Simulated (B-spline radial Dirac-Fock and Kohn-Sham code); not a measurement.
# Neutral curium: differential elastic cross section for positrons at 488 eV

The computed values come from a radial finite-basis atomic code: relativistic (Dirac) partial waves in the static field of the Dirac-Fock atom, without polarisation or absorption potentials.

```
θ (°)  dσ/dΩ (Å²/sr)
    5           37.8
   10           10.2
   15           3.39
   20           1.48
   25          0.801
   30          0.508
   35          0.350
   40          0.253
   45          0.189
   50          0.146
   55          0.115
   60         0.0933
   65         0.0770
   70         0.0646
   75         0.0550
   80         0.0474
   85         0.0414
   90         0.0366
   95         0.0326
  100         0.0293
  105         0.0266
  110         0.0244
  115         0.0225
  120         0.0209
  125         0.0196
  130         0.0184
  135         0.0175
  140         0.0167
  145         0.0160
  150         0.0154
  155         0.0150
  160         0.0146
  165         0.0143
  170         0.0141
  175         0.0140
```

The total elastic cross section is 4.92 Å², the first transport cross section 0.535 Å² and the second, weighted with (3/2) sin²θ, 0.958 Å². The mean deflection is ⟨1 − cos θ⟩ = 0.109, and 2.9 % of the collisions scatter beyond 90°.

Phase shifts modulo π (rad) for κ = −1 to −5: -1.421, -0.212, 0.682, 1.329, -1.348.
